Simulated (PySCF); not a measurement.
Compound: C10H14.
Structure used (GFN2-xTB), in Å, numbered top down from 1:
```
atom  x, y, z in Å
C1    -2.0972   -1.3147   -0.4406
C2    -1.6822    0.1564   -0.3876
C3    -2.4773    0.9050    0.6856
C4    -0.1911    0.2727   -0.1610
C5     0.5518    1.0674   -0.9660
C6     1.9437    1.3732   -0.7868
C7     2.8571    0.5149   -0.3203
C8     2.5061   -0.9180   -0.0731
C9     1.5936   -0.8615    1.1099
C10    0.3554   -0.3686    1.0111
H11   -3.1620   -1.4006   -0.6463
H12   -1.8869   -1.8082    0.5053
H13   -1.5514   -1.8338   -1.2257
H14   -1.9150    0.6143   -1.3558
H15   -2.3501    0.4427    1.6614
H16   -2.1481    1.9401    0.7484
H17   -3.5375    0.8924    0.4404
H18    0.0424    1.6277   -1.7421
H19    2.2454    2.3786   -1.0526
H20    3.8669    0.8380   -0.1109
H21    3.3891   -1.5227    0.1235
H22    1.9685   -1.3216   -0.9366
H23    1.9662   -1.2260    2.0571
H24   -0.2993   -0.4280    1.8702
```

Probes without a nucleus sit at each ring's centroid and 1 Å off its mean plane on both sides; NICS is minus the shielding there, NICSzz its component along the normal. Level: GIAO PBE0/pcSseg-1 (PySCF, non-relativistic, gas phase) on the GFN2-xTB geometry, one conformer.

Ring bond lengths (Å), with Mayer bond orders in brackets: C4–C5 1.353 (1.69), C5–C6 1.436 (1.19), C6–C7 1.337 (1.78), C7–C8 1.496 (1.03), C8–C9 1.495 (1.03), C9–C10 1.336 (1.81), C10–C4 1.443 (1.12).

Give the NICS values of each ring in ppm.

| ring | type | NICS(0) | NICS(1), two faces | NICS(1)zz, two faces | rms pucker (Å) | centre to ring atoms, mean (Å) |
| --- | --- | --- | --- | --- | --- | --- |
| C4–C5–C6–C7–C8–C9–C10 | 7-membered carbocycle; formal bonds 3 double, 4 single | -5.7 | -9.2 / -6.5 | -16.2 / -9.8 | 0.32 | 1.55 |

What can be read from them?

- C4–C5–C6–C7–C8–C9–C10: mean NICS(1)zz -13.0 ppm, shielded. C8 has four or more neighbours; no verdict on aromaticity is drawn. The two faces differ by 6.4 ppm, so no symmetry operation interchanges them.

At the first NICS(1) probe listed for ring C4–C5–C6–C7–C8–C9–C10, 1 Å off the ring, what do the in-plane components average?

The isotropic value is a third of the trace: (3 × -9.2 − (-16.2))/2 = -5.7 ppm.

What are the shieldings of the ring atoms and their hydrogens in the same run (means over atoms taken as equivalent)?

```json
{"atoms": "C4", "environment": "fully substituted alkene carbon", "σ isotropic (ppm)": "28.4"}
{"atoms": "C5", "environment": "alkene CH carbon", "σ isotropic (ppm)": "53.7"}
{"atoms": "C6", "environment": "alkene CH carbon", "σ isotropic (ppm)": "54.7"}
{"atoms": "C7", "environment": "alkene CH carbon", "σ isotropic (ppm)": "64.6"}
{"atoms": "C8", "environment": "allylic carbon", "σ isotropic (ppm)": "154.5"}
{"atoms": "C9", "environment": "alkene CH carbon", "σ isotropic (ppm)": "62.9"}
{"atoms": "C10", "environment": "alkene CH carbon", "σ isotropic (ppm)": "57.9"}
{"atoms": "H18", "environment": "vinylic hydrogen", "σ isotropic (ppm)": "24.76"}
{"atoms": "H19", "environment": "vinylic hydrogen", "σ isotropic (ppm)": "25.23"}
{"atoms": "H20", "environment": "vinylic hydrogen", "σ isotropic (ppm)": "26.30"}
{"atoms": "H21 (×2)", "environment": "methylene hydrogen", "σ isotropic (ppm)": "29.64"}
{"atoms": "H23", "environment": "vinylic hydrogen", "σ isotropic (ppm)": "26.18"}
{"atoms": "H24", "environment": "vinylic hydrogen", "σ isotropic (ppm)": "25.16"}
```

Rough CPU time on one thread of a shared machine: about 2.5 min. This is the whole shielding run at PBE0/pcSseg-1, SCF included.

The PBE0/pcSseg-1 NMR shielding run behind this (24 atoms in its input) took 2.5 min of wall time on one thread (processor not recorded).
